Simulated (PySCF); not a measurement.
Compound: B(SMe2)H3, C2H9BS.
Bonds: B1–S2, S2–C3, S2–C4. Hydrogens: H11, H12, H13 on B1; H5, H6, H7 on C3; H8, H9, H10 on C4.

Method used: PBE0-D3(BJ)/def2-SVP geometry optimisation, gas phase in PySCF.

(1) Give the optimised bond lengths and angles.

## Answers

(1) 
| bond | length (bohr) |
| --- | --- |
| B1–S2 | 3.666 |
| B1–H11, B1–H12, B1–H13 | 2.308 |
| S2–C3, S2–C4 | 3.398 |
| C3–H5 and 5 like bonds | 2.076 |

Bonds in one row agree within 0.02 bohr and their mean is given. A selection of angles:
| angle | degrees |
| --- | --- |
| S2–B1–H11 | 102.7 |
| S2–B1–H13 | 105.4 |
| H11–B1–H12 | 113.5 |
| H11–B1–H13 | 115.0 |
| B1–S2–C3 | 103.7 |
| C3–S2–C4 | 100.3 |
| S2–C3–H5 | 109.6 |
| S2–C3–H7 | 106.5 |
| H5–C3–H6 | 111.4 |
| H5–C3–H7 | 109.3 |

S2 (sulfur bonded to B and 2 C) is pyramidal (angles 103.8°, 103.7° and 100.3°, sum 307.8°, 0.80 Å off the plane of its three neighbours). B1 (boron bonded to S and 3 H) is distorted tetrahedral (angles from 102.7° to 115.3°).

Point group: Cs (every atom within 0.08 Å of its image). Whether it is a minimum is left open (no frequencies).

Hardware: one thread of an AMD EPYC, no GPU, shared host with 64 logical CPUs at a one-minute load of 39. Cost: 70 s, 0.41 GiB resident at most. This is the geometry optimisation.
